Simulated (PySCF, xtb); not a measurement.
C₄H₆BFO, SMILES O=C1CCCB1F.

Geometry: B3LYP-D3(BJ)/def2-SVP. The structure was generated by enumeration, and PubChem lists no compound with its InChIKey, so it may never have been made. Other conformers were not sampled.

Level of theory: IEF-PCM-B3LYP/def2-SVP run with PySCF.

The values are the electrostatic part of the solvation free energy, E(continuum) − E(gas) at the gas-phase geometry, in a cavity of scaled van der Waals radii (PySCF's table); cavitation and dispersion terms are not included. In vacuum the orbital gap is 3.95 eV. The dipole moment in vacuum is 3.36 D.

Question: Estimate the values in water (ε = 78.36), ethanol (ε = 24.85), chloroform (ε = 4.71). (Estimate from the structure and the level; the computed values follow.)

Answer: 
```csv
solvent,ε,ΔG(elec) (kcal/mol),dipole (D),gap (eV)
water,78.36,-5.3,4.28,4.10
ethanol,24.85,-5.1,4.24,4.09
chloroform,4.71,-3.7,4.01,4.05
```

For comparison, GFN2-xTB/ALPB(water) (xtb, at the GFN2-xTB geometry, all terms of that model) gives -3.4 kcal/mol.
